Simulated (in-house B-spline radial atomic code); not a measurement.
# RPA and G0W0 on CAM-B3LYP: Rn6+

Configuration [Xe] 4f14 5d10 6s2, mean-field start CAM-B3LYP. Computed with an all-electron radial atomic-structure program (B-spline basis): all electrons, scalar-relativistic (spin-free one-electron X2C), finite nucleus, each spin shell either full or empty, empty states to l = 9 with an (l + 1/2)⁻⁴ tail; G0W0 by contour deformation at full frequency.

Without the two-electron picture change, the correlation of inner shells comes somewhat too large for so heavy an element.

Command:
```bash
python run_gw.py task.json out
```
Settings (radii: box in bohr, nucleus in fm):
```
Z                        86
electrons                80
configuration            [Xe] 4f14 5d10 6s2
hamiltonian              x2c
method                   camb3lyp
lmax                     9
rms_radius               5.6915
spin_polarised           False
box_radius               9.29
intervals                66
ion_configuration        [Xe] 4f14 5d10 6s1
```

Cost of the run: 14 s on 1 thread of Arm Neoverse V2 (shared host).

Energies (hartree):

```csv
term,value
mean-field total,-23556.12020
Hartree-Fock functional on these orbitals,-23548.47617
direct second order,-8.1342
second-order exchange,2.0086
SOSEX correction,1.9055
```

**Question.** What is the RPA correlation energy, and what remains with SOSEX?

**Answer.** RPA gives -7.2466 hartree (-2.46 eV per electron); RPA + SOSEX gives -5.3411, and the second-order doubles -6.1257 hartree (no singles). RPA lacks exchange-type terms and so overcorrelates at short range.

Quasi-particle levels (eV):

```tsv
level	occupied	mean field	Σx - vxc	Σc	QP weight	G0W0
6s	yes	-87.94	-0.74	?	?	?
5d	yes	-119.57	-6.38	-0.09	0.960	-126.04
6p	no	-64.00	4.05	-1.61	0.976	-61.56
```

G0W0 = mean field + (Σx - vxc) + Σc, with Σc (partial-wave tail included) taken at the quasi-particle energy. Only the outer levels were computed. Levels of low weight are left out.

**Question.** Where does G0W0 put 6s?

**Answer.** At -91.30 eV, with Σc = -2.62 eV and a quasi-particle weight of 0.974. The tabulated removal energy is 88 ± 2 eV (NIST, tabulated theory); the calculation leaves out spin-orbit coupling, Breit and QED terms, and what these don't explain is the method's own error.

**Question.** What does it cost to remove one electron (to [Xe] 4f14 5d10 6s1) by differences of total energies, each species on its own start (correlation terms add to the Hartree-Fock functional)?

**Answer.** CAM-B3LYP 91.14 eV, Hartree-Fock functional 88.29 eV, + RPA 91.03 eV, + RPA + SOSEX 90.47 eV, + second order 91.83 eV. Tabulated: 88 ± 2 eV (NIST, tabulated theory); the calculation leaves out spin-orbit coupling, Breit and QED terms, and what these don't explain is the method's own error.
